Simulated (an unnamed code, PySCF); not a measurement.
System: BOH (boron bound to hydroxyl, the bent isomer of oxoborane HBO), net charge 0, singlet state. SMILES: [B]O
Geometry: optimised at B3LYP-D3(BJ)/def2-TZVP (unnamed code).

B3LYP/6-31G* beside other levels, property by property. Set-up: atomisation electronic, to ground-state atoms; open shells spin-unrestricted; each state is the SCF solution reached for its charge and spin; non-relativistic; 6-31G* and kin with 6d, 5d where marked; valence correlation only; no dispersion term unless named; spin-orbit terms left out. Basis-set limits of correlation are two-point, X^-3; Hartree-Fock from the larger set (for Q and 5 zeta extrapolated as (X+1)exp(-9√X)). Ab initio and DFT rows: single points at B3LYP-D3(BJ) geometries (unnamed code), with unscaled harmonic terms from B3LYP/6-31G* (unnamed code) at its own minima, enthalpies of formation by atomisation with measured atoms. Levels can end on unlike triplets.

Coupled cluster (unnamed code) is a level with limits of its own, used here on species with T1 under 0.025 (0.045 for open shells) and stable references: (a) CCSD(T)/CBS(aug-cc-pVTZ,aug-cc-pVQZ); (b) CCSD(T)/CBS(cc-pVQZ,cc-pV5Z).

| property | B3LYP/6-31G* (unnamed code) | HF/6-31G* (unnamed code) | B3LYP/STO-3G (unnamed code) | M06-2X/def2-TZVPD (PySCF) | to compare with |
|---|---|---|---|---|---|
| vertical ionisation energy to the doublet (eV) | 9.57 | 8.48 | 6.99 | 9.79 | 9.95 coupled cluster (a) |
| atomisation energy (kcal/mol) | 256.7 | 179.6 | 271.4 | 267.5 | 264.7 coupled cluster (b) |
| vertical triplet-singlet gap, E(triplet) - E(singlet) (eV) | 2.95 | 2.11 | 2.76 | 3.03 | 3.14 coupled cluster (a) |
| enthalpy of formation at 298 K (kcal/mol) | -1.5 | 75.6 | -16.3 | -12.3 | -9.5 coupled cluster (b) |

As the rows show:
- vertical ionisation energy to the doublet: B3LYP/6-31G* lies 0.38 eV below coupled cluster.
- atomisation energy: B3LYP/6-31G* lies 8.0 kcal/mol below coupled cluster.
- vertical triplet-singlet gap, E(triplet) - E(singlet): B3LYP/6-31G* lies 0.19 eV below coupled cluster.
- enthalpy of formation at 298 K: B3LYP/6-31G* lies 8.0 kcal/mol above coupled cluster.

The properties are those with a value to compare with, at most eight drawn at random. No case is left out for the size of its miss. Left out are saddle points of the reference geometry, anions that the best level run finds unbound, excited spin states, species near biochemistry, 298 K rows of species without real B3LYP wavenumbers, cases with under five habitual levels, runs that failed or that the program found above a lower state of the same kind, table entries that another table contradicts, and a share of species set aside by lot.
